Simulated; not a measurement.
Results of a calculation; reference values are marked as such.
Fr+, 86 electrons, occupied as [Rn]. Level of theory: scalar-relativistic Kohn-Sham, PBE, spin-polarised, spherical densities, finite nucleus; Fermi nuclear charge, rms radius 5.6951 fm (a radial shooting solver on a logarithmic mesh with Libxc functionals).

Unscreened Slater integrals over Kohn-Sham orbitals (eV). They are taken over the spin-up orbitals.

F0(6p,6p): 10.971
F2(6p,6p): 5.9596
F0(6p,6s): 12.122
G1(6p,6s): 7.4715
F0(6p,5d): 13.521
F2(6p,5d): 4.2943
G1(6p,5d): 1.3894
G3(6p,5d): 1.2632
F0(6p,5p): 13.827
F2(6p,5p): 3.5054
G0(6p,5p): 0.58441
G2(6p,5p): 0.79926
F0(6s,6s): 13.902
F0(6s,5d): 16.455
G2(6s,5d): 3.0273
F0(6s,5p): 16.999
G1(6s,5p): 1.3886
F0(5d,5d): 23.694
F2(5d,5d): 12.530
F4(5d,5d): 8.4740
F0(5d,5p): 25.837
F2(5d,5p): 13.375
G1(5d,5p): 16.542
G3(5d,5p): 10.387
F0(5p,5p): 28.833
F2(5p,5p): 15.583

Time and hardware: the run behind this took 0.31 s of wall time on one thread (processor not recorded).
